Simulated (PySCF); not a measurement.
Isomers of H6O2Si3. Isolated molecules, 0 K electronic values unless said otherwise. One relaxed conformer stands for each flexible species; it need not be the lowest. Strings in code marks are SMILES.

Method: PBE-D3(BJ)/def2-TZVP // B3LYP-D3(BJ)/def2-TZVP run with PySCF. All candidates: neutral, multiplicity 1. Delta-SCF ions had no search for a lower state. Excitations are Tamm–Dancoff values on a coarser integration grid. The basis has no diffuse functions, so Rydberg states are missing or too high.

| Property | Result |
|---|---|
| LUMO | -2.00 eV |
| vertical ionisation energy (Delta-SCF) | 8.66 eV |
| brightest of the four lowest singlets (TDA) | 4.75 eV |

### Question
Identify which member has these values.
A. `O[SiH](O)[SiH]=[SiH2]`
B. `O[SiH]1[SiH2]O[SiH2]1` (H–O–Si–Si torsion 44°)
C. `O[Si@@H]1O[SiH2][SiH2]1` (H–O–Si–Si torsion 179°)
D. `O[Si@@]1([SiH3])O[SiH2]1` (H–O–Si–Si torsion 178°)

### Answer
B, `O[SiH]1[SiH2]O[SiH2]1` (H–O–Si–Si torsion 44°). The others give `O[Si@@H]1O[SiH2][SiH2]1` (H–O–Si–Si torsion 179°): -1.49 eV, 9.00 eV, 5.39 eV; `O[Si@@]1([SiH3])O[SiH2]1` (H–O–Si–Si torsion 178°): -1.73 eV, 8.34 eV, 4.80 eV; `O[SiH](O)[SiH]=[SiH2]`: -2.83 eV, 7.84 eV, 4.03 eV
